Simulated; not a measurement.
Isolated molecules relaxed with PBE0-D4/def2-TZVP; ΔE leaves out vibrations. CBS: MP2 limit from def2 TZ/QZ plus the TZ coupled-cluster correction, frozen cores. Functionals use def2-TZVPP. B3LYP here is the variant with VWN-RPA as its local correlation; programs differ in this. HSE06 is defined as in plane-wave codes. Each species was taken in one conformer, which may not be the lowest.

Reaction (substitution at a C–C bond): `CC(C)C(C)(C)S` + `NB(N)O` → `CC(C)OB(N)N` + `CC(C)S`

Q: Is it downhill or uphill in electronic energy at CCSD(T)/CBS, and by how much? (An estimate is asked.)

A: the program gave: Uphill: ΔE = +8.2 kcal/mol.

Q: What do these levels give: PBE0-D4, r2SCANh-D4, CAM-B3LYP-D4, revPBE, B3LYP, HSE06, BHLYP, CAM-B3LYP, HF/def2-TZVPP, CCSD/def2-TZVPP, CCSD(T)/def2-TZVPP, SCS-MP2/def2-QZVPP? (An estimate is asked.)

A: the program gave: PBE0-D4 6.3, r2SCANh-D4 5.8, CAM-B3LYP-D4 4.1, revPBE 1.7, B3LYP 1.1, HSE06 4.3, BHLYP 1.8, CAM-B3LYP 2.2, HF/def2-TZVPP -0.7, CCSD/def2-TZVPP 6.6, CCSD(T)/def2-TZVPP 7.7, SCS-MP2/def2-QZVPP 8.2 kcal/mol.

Largest T1 diagnostic among the species: 0.010.

In def2-TZVPP, CCSD(T) changes the Hartree–Fock value by +8.4 kcal/mol (the triples alone add +1.1 kcal/mol) and MP2 changes it by +11.2 kcal/mol. From PBE to PBE0 (25 % exact exchange), in def2-TZVPP and without D4, ΔE moves by +0.8 kcal/mol. The D4 term adds +3.5 kcal/mol with B3LYP and +1.9 kcal/mol with PBE0; it sums over pairs of atoms, weighted by their polarisabilities, and B3LYP, whose exchange is more repulsive, gets the larger term.

Wall-clock times of runs on species here (9 to 21 atoms): PBE0-D4/def2-TZVPP single point (4 runs), 1.8 to 10 s each on 2 to 4 threads, plus one NVIDIA H100 GPU for 2 of the runs; PBE0-D4/def2-TZVP vibrational analysis (2 runs), 93 s to 1.8 min each on 2 to 4 threads. The processor was AMD EPYC 7R13 (where recorded). Some hosts and some GPUs were shared, so the times are rough. The program was a development build.
